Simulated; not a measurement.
Initial-state core-level shifts of the seaborgium ion Sg+ when its valence configuration changes from [Rn] 5f14 6d3 7s2. Calculated with a radial shooting solver on a logarithmic mesh with Libxc functionals: scalar-relativistic Kohn-Sham, PBE, spin-polarised, spherical densities, finite nucleus; open shells are filled with parallel spins first (spin-orbit coupling, left out, can overturn this in heavy ions); Fermi nuclear charge, rms radius 5.97 fm (estimated from 0.836 A^(1/3) + 0.57 fm). Shifts are changes of the shell-averaged eigenvalues in eV (positive: less bound); the change of the density at the nucleus, which sets a Mossbauer isomer shift, is in e/bohr^3, on a base of 2.341e+07.

| valence | 3s | 4p | 4d | 4f | density at nucleus |
|---|---|---|---|---|---|
| 5f13 6d4 7s2 | -7.947 | -7.763 | -7.754 | -7.828 | +479 |
| 5f13 6d4 7s1 7p1 | -9.700 | -9.520 | -9.510 | -9.585 | -313 |
| 5f13 6d4 7s1.5 7p0.5 | -8.855 | -8.672 | -8.663 | -8.738 | +97 |
| 5f12.5 6d4 7s2 7p0.5 | -13.994 | -13.694 | -13.680 | -13.794 | +825 |
| 5f13 6d4 7p2 | -11.566 | -11.390 | -11.380 | -11.455 | -1281 |
| 5f13.5 6d3.5 7s2 | -3.949 | -3.861 | -3.857 | -3.893 | +238 |
| 5f14 6d1 7s2 7p2 | -7.607 | -7.580 | -7.582 | -7.576 | +379 |
| 5f14 6d3 7s1 7p1 | -1.772 | -1.777 | -1.776 | -1.776 | -760 |
| 5f14 6d4 7s1 | +1.840 | +1.829 | +1.830 | +1.828 | -839 |

Timing: 10 timed runs behind this took 0.36 to 0.42 s of wall time each (median 0.37 s), on one thread (processor not recorded).
